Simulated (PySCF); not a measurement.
**C₆ coefficients of unlike pairs at PBE0**

Calculated with PySCF 2.14 from the dipole response of each species, C₆(A,B) = (3/π) ∫ α_A(iu) α_B(iu) du, in atomic units, from isotropic polarisabilities. For ions this is the dispersion term alone; charge-induced terms of lower order in 1/R come first.

```
species                configuration                                                                      basis      relativity  α (bohr³)  C₆ (like pair)
    At⁺  [Xe] 4f14 5d10 6s2 6p4 (3P)       def2-QZVPPD with the def2 core potential (60 electrons) (8s7p5d4f1g)  core potential      24.06           241.1
     Al            [Ne] 3s2 3p1 (2P)                                                   dyall-acv3z (19s12p6d4f)            none      62.18           552.2
    Cd⁺           [Kr] 4d10 5s1 (2S)       def2-TZVPPD with the def2 core potential (28 electrons) (6s4p3d2f1g)  core potential      22.63           120.4
   Si³⁺                [Ne] 3s1 (2S)  x2c-TZVPPall with one added diffuse shell each of s, p, d type (6s6p4d1f)   spin-free X2C      7.343           14.12
```

Problem. Estimate C₆ for Cd⁺ with Al.

Solution. The integral gives 245.4. The combination rule 2 C_A C_B / (C_A α_B/α_A + C_B α_A/α_B) gives 250.0 and the geometric mean 257.8.

No spin-orbit coupling is included, so At⁺, close to jj coupling, stand for model states.

The other pairs:

| pair | C₆ |
| --- | --- |
| Si³⁺, Al | 85.01 |
| Al, At⁺ | 322.4 |
| Si³⁺, At⁺ | 56.75 |
| Cd⁺, At⁺ | 166.7 |
| Si³⁺, Cd⁺ | 40.85 |
